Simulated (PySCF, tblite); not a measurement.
Isomers of C6H4ClN3, one GFN2-xTB conformer each. Single-point energies are computed at PBE0/pcSseg-1 (PySCF, gas phase, no added dispersion term), electronic only.

Question: Rank them by PBE0/pcSseg-1 energy, lowest first (kcal/mol).
A. `Clc1cccc2cnnn12`
B. `ClC1=CN2N=NC=C2C=C1`
C. `Clc1ccc2n[nH]nc2c1`
D. `ClC1=C2NN=NC2=CC=C1`

Answer: C (0.0), D (0.6), B (12.2), A (14.2).

As drawn, the lowest has an N–H bond, which the highest lacks. Neighbours under 2.5 kcal/mol apart (Clc1ccc2n[nH]nc2c1 and Clc1cccc2nn[nH]c12; Clc1ccc2cnnn2c1 and Clc1cccc2cnnn12) can change places with a better method, another conformer or zero-point energy. GFN2-xTB itself gives, in the same order: 0.6, 0.0, 1.4, 2.4. GFN2-xTB puts Clc1cccc2nn[nH]c12 lowest instead; measured from each level's own lowest isomer, the values differ by up to 11.8 kcal/mol (Clc1cccc2cnnn12: 2.4 against 14.2).

Question: Which frontier levels, dipoles and rotational constants go with these structures?

Answer: 
```json
{"SMILES": "Clc1ccc2n[nH]nc2c1", "HOMO (eV, PBE0/pcSseg-1)": "-7.02", "LUMO (eV)": "-1.82", "dipole (D)": "1.70", "A, B, C (MHz)": "3529, 731.7, 606.1"}
{"SMILES": "Clc1cccc2nn[nH]c12", "HOMO (eV, PBE0/pcSseg-1)": "-7.25", "LUMO (eV)": "-1.60", "dipole (D)": "2.78", "A, B, C (MHz)": "1884, 1139, 709.8"}
{"SMILES": "Clc1ccc2cnnn2c1", "HOMO (eV, PBE0/pcSseg-1)": "-6.85", "LUMO (eV)": "-1.81", "dipole (D)": "3.96", "A, B, C (MHz)": "3502, 752.5, 619.4"}
{"SMILES": "Clc1cccc2cnnn12", "HOMO (eV, PBE0/pcSseg-1)": "-6.73", "LUMO (eV)": "-1.69", "dipole (D)": "5.11", "A, B, C (MHz)": "1848, 1256, 747.9"}
```

Question: What happens when harmonic zero-point energies from GFN2-xTB frequencies are added?

Answer: 
```csv
SMILES,ZPE (kcal/mol),electronic (kcal/mol),with ZPE (kcal/mol)
Clc1ccc2n[nH]nc2c1,58.9,0.0,0.0
Clc1cccc2nn[nH]c12,58.6,0.6,0.4
Clc1ccc2cnnn2c1,58.3,12.2,11.6
Clc1cccc2cnnn12,58.4,14.2,13.7
```

The zero-point energies span 0.6 kcal/mol. The order is unchanged.

Wall time of the runs with 14 atoms in the input, where recorded: PBE0/pcSseg-1 NMR shielding in PySCF (4 runs), 25 s to 1.8 min each. They ran on one thread of various Arm Neoverse and Intel Xeon processors (where recorded). The times give a sense of scale. Some hosts were shared with other jobs, which can slow a run.
